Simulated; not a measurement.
The hafnium ion Hf2+, configuration [Xe] 4f14 5d2 (the NIST ground configuration).

Method: scalar-relativistic Kohn-Sham, PBE, spin-unpolarised, spherical densities, finite nucleus; Fermi nuclear charge, rms radius 5.347 fm; computed with a radial shooting solver on a logarithmic mesh with Libxc functionals.

Energy parts (hartree):
total: -15075.3470
kinetic: 16512.2940
electron-nucleus: -37147.2998
Hartree: 5866.8635
exchange-correlation: -307.2047

Orbitals (lengths in bohr, moments of r in powers of bohr; r(max) is where P^2 peaks; r(90%) holds 90 % of the orbital's charge):
orbital  occ.  eigenvalue (hartree)  r(90%)      <r^2>   r(max)
1s          2             -2399.017  0.0345  0.0004952  0.01190
2s          2             -410.7603   0.125   0.007642  0.06807
2p          6             -360.8179   0.117   0.006284  0.05567
3s          2             -94.02188   0.306    0.04977   0.1921
3p          6             -79.09497   0.312    0.05041   0.1898
3d         10             -61.40694   0.293    0.04187   0.1546
4s          2             -19.38412   0.672     0.2476   0.4374
4p          6             -14.48579   0.724     0.2818   0.4582
4d         10              -8.14967   0.804     0.3323   0.4710
5s          2              -3.01546    1.64      1.449    1.016
5p          6              -1.86050    1.96      2.033    1.159
4f         14              -1.17277    1.15     0.5923   0.4546
5d          2              -0.61388    3.31      5.284    1.637

The highest occupied level is 5d at -16.705 eV. The electron density at the nucleus is 1.282e+06 e/bohr^3 (large components only). Summed over all electrons, <r^2> = 40.34 bohr^2, which gives a Langevin (diamagnetic) susceptibility term of -32 x 10^-6 cm^3/mol. For comparison, the ionisation energy in NIST's Atomic Spectra Database is 22.55 eV (theoretical). In exact Kohn-Sham theory the highest level is minus the ionisation energy, but local and semilocal functionals leave it too shallow, through self-interaction and a potential that decays too fast; potentials with the right tail come closer. The density falls to 0.001 e/bohr^3 at r = 3.72 bohr.

Beside tabulated values, note that spin-unpolarised runs miss the spin-polarisation part of the exchange energy of open shells.

Run time: the run behind this took 0.16 s of wall time on one thread (processor not recorded).
